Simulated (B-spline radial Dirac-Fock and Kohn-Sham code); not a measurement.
## Cross section and asymmetry of the 6p1/2 subshell of Ac⁷⁺

System: Ac⁷⁺, [Xe] 4f14 5d10 6s2 6p2. The computed 6p1/2 threshold is 100.7 eV; without correlation, outer thresholds are uncertain by 1 to 2 eV. With an open shell the threshold is an average over the terms of the final ion.

The computed values come from an atomic code on a B-spline grid: independent-particle photoionisation in a Dirac-Hartree-Slater potential with a Latter tail, all multipoles, thresholds from Dirac-Fock ΔSCF. Interchannel coupling and autoionising resonances are not included, so magnitudes near threshold are approximate.

Task: How do σ and β run from threshold to 400 eV kinetic energy?

Result: The cross section shows no minimum in this range. It is largest at the lowest energy, 0.0801 Mb. β ranges from -0.02 (at 163.6 eV) to 1.54.

| kinetic energy (eV) | σ (Mb) | β |
| --- | --- | --- |
| 1.5 | 0.0801 | 1.54 |
| 1.9 | 0.0792 | 1.53 |
| 2.3 | 0.0781 | 1.51 |
| 2.9 | 0.0768 | 1.49 |
| 3.7 | 0.0751 | 1.47 |
| 4.6 | 0.0732 | 1.44 |
| 5.7 | 0.0708 | 1.41 |
| 7.2 | 0.0679 | 1.38 |
| 9.0 | 0.0644 | 1.34 |
| 11.2 | 0.0603 | 1.29 |
| 14.0 | 0.0557 | 1.23 |
| 17.5 | 0.0512 | 1.18 |
| 21.9 | 0.0473 | 1.12 |
| 27.4 | 0.0432 | 1.03 |
| 34.2 | 0.0369 | 0.91 |
| 42.8 | 0.0309 | 0.79 |
| 53.5 | 0.0254 | 0.64 |
| 66.9 | 0.0203 | 0.49 |
| 83.7 | 0.0158 | 0.32 |
| 104.7 | 0.0120 | 0.16 |
| 130.9 | 0.00912 | 0.04 |
| 163.6 | 0.00689 | -0.02 |
| 204.6 | 0.00519 | -0.01 |
| 255.8 | 0.00396 | 0.08 |
| 319.9 | 0.00309 | 0.23 |
| 400.0 | 0.00252 | 0.47 |

Run: 9.5 s of CPU time on 1 thread of Neoverse-N1 (shared host), peak memory 0.40 GiB.
